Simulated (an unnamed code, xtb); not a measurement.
One start relaxed at several levels (xtb for GFN2-xTB, else the unnamed code in def2-TZVP; the unnamed code runs restricted): C2H9FSi2 (intended: SMILES CC[Si@@H](F)[SiH3]), torsions set: C1-C2-Si3-Si5 = -60 deg, H6-C1-C2-Si3 = 60 deg, F4-Si3-Si5-H12 = 60 deg.

```xyz
14

C     -0.2540     1.5265     0.9557
C     -1.1877     0.4303     0.4587
Si    -0.2575    -1.1691     0.1559
F     -1.3350    -2.3427    -0.3956
Si     1.3327    -0.8552    -1.3822
H      0.5338     1.7135     0.1961
H      0.2367     1.2188     1.9033
H     -0.8175     2.4695     1.1211
H     -1.9758     0.2445     1.2183
H     -1.6715     0.7513    -0.4878
H      0.3566    -1.6256     1.4115
H      0.7156    -0.4085    -2.6398
H      2.2766     0.1674    -0.9076
H      2.0469    -2.1204    -1.6075
```
Charge 0, spin multiplicity 1.

Bonds are judged by distance (1.2 times the sum of covalent radii, 1.32 for bridging hydrogen, 1.5 where pieces are held stiffly; atoms across a flat four-ring of two O, N, S or halogen bridges, and doubly bridged s-block atoms, are not joined).

| level | first stationary point | lowering from it (kcal/mol) | final structure | point group | C–C bonds (Å) | C–Si bonds (Å) | F–Si bonds (Å) | lowest mode (cm⁻¹) | rough cost (core-s, shared machine) |
|---|---|---|---|---|---|---|---|---|---|
| GFN2-xTB | minimum | 0.0 | same bonds | C1 | 1.524 | 1.904 | 1.626 | 35 | - |
| PBE | minimum | 0.0 | same bonds | C1 | 1.537 | 1.882 | 1.632 | 53 | 500 |
| B3LYP (VWN5) | minimum | 0.0 | same bonds | C1 | 1.537 | 1.877 | 1.619 | 56 | 1000 |
